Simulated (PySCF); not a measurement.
A geometry optimisation, as run on `C[O][AlH2-][N](C)C`.

Theory: PBE0-D3(BJ)/def2-SVP geometry optimisation, gas phase in PySCF.

Input of the driver that calls PySCF (job settings, then Cartesian coordinates in Å, the GFN2-xTB start):

```
{"job": {"xc": "PBE0", "basis": "def2-SVP", "d3": "d3bj", "grid": 1, "kind": "geom"}, "charge": -1, "multiplicity": 1}
C      2.9344     0.2658    -0.9735
O      1.8267    -0.3266    -0.4380
Al     0.4683    -1.0843     0.2271
N     -1.0063     0.0468     0.3747
C     -1.2976     1.4136     0.0685
C     -2.1319    -0.6303     0.9374
H      2.7582     1.3296    -1.2034
H      3.7908     0.2157    -0.2814
H      3.2401    -0.2279    -1.9103
H      0.8211    -1.5910     1.7071
H      0.0306    -2.3035    -0.7175
H     -2.1406     1.5146    -0.6446
H     -0.4162     1.8733    -0.3774
H     -1.5766     1.9990     0.9680
H     -3.0029    -0.6551     0.2541
H     -2.4801    -0.1725     1.8834
H     -1.8250    -1.6551     1.1420
```

Output:

```
step   0  E = -492.74889207  max force = 0.029840
step   1  E = -492.75463466  max force = 0.011664
step   2  E = -492.75697007  max force = 0.006705
step   3  E = -492.75760283  max force = 0.003891
step   4  E = -492.75769963  max force = 0.002208
step   5  E = -492.75774436  max force = 0.000977
step   6  E = -492.75777611  max force = 0.001342
step   7  E = -492.75808485  max force = 0.008024
step   8  E = -492.75793122  max force = 0.025569
step   9  E = -492.75909071  max force = 0.015633
step  10  E = -492.76001774  max force = 0.016005
step  11  E = -492.76269944  max force = 0.008469
step  12  E = -492.76263377  max force = 0.008702
step  13  E = -492.76321805  max force = 0.001649
step  14  E = -492.76327026  max force = 0.000568
step  15  E = -492.76328577  max force = 0.000354
step  16  E = -492.76329372  max force = 0.000373
optimisation converged
```

Energies are in Eh and forces in Eh/bohr. The run used 143 basis functions and 116 SCF iterations in all.

Hardware: one thread of an Arm Neoverse V1, no GPU, shared host. Cost: 2.3 min.

Q: How much energy does the optimisation gain, and how much of it in the first step?

A: 9.0 kcal/mol (392 meV) from step 0 to step 16; the first step changes the energy by -3.6 kcal/mol. The largest force component goes from 0.0298 to 0.00037 Eh/bohr.

Final geometry (Å):

```
atom  x, y, z in Å
C1     2.8499    0.2623   -0.9772
O2     1.6326    0.4278   -0.3878
Al3    0.6051   -0.8434    0.3396
N4    -1.0754   -0.0300    0.4364
C5    -1.3033    1.3490    0.1770
C6    -2.2514   -0.7410    0.7875
H7     3.1512    1.1623   -1.5619
H8     3.6845    0.0842   -0.2546
H9     2.8942   -0.5925   -1.6950
H10    1.1877   -1.2814    1.8194
H11    0.5596   -2.1762   -0.6330
H12   -2.0412    1.5257   -0.6478
H13   -0.3602    1.8348   -0.1197
H14   -1.7127    1.9102    1.0570
H15   -3.0503   -0.6962    0.0026
H16   -2.7438   -0.3714    1.7245
H17   -2.0336   -1.8122    0.9493
```

Point group C1. Stationary, but not proved a minimum. After the best overlay, start and end differ by 0.37 Å (root mean square over atoms).

Bond lengths before and after (atoms numbered from 1 in input order):

| bond | start (Å) | end (Å) | change (Å) |
| --- | --- | --- | --- |
| C1–O2 | 1.366 | 1.363 | -0.003 |
| O2–Al3 | 1.692 | 1.789 | +0.097 |
| Al3–N4 | 1.864 | 1.869 | +0.005 |
| N4–C5 | 1.431 | 1.422 | -0.009 |
| N4–C6 | 1.429 | 1.418 | -0.011 |
| C1–H7 | 1.103 | 1.115 | +0.012 |
| C1–H8 | 1.102 | 1.118 | +0.016 |
| C1–H9 | 1.102 | 1.117 | +0.015 |
| Al3–H10 | 1.604 | 1.650 | +0.046 |
| Al3–H11 | 1.603 | 1.651 | +0.048 |
| C5–H12 | 1.109 | 1.121 | +0.012 |
| C5–H13 | 1.090 | 1.102 | +0.012 |
| C5–H14 | 1.109 | 1.121 | +0.012 |
| C6–H15 | 1.107 | 1.121 | +0.014 |
| C6–H16 | 1.107 | 1.121 | +0.014 |
| C6–H17 | 1.089 | 1.105 | +0.016 |
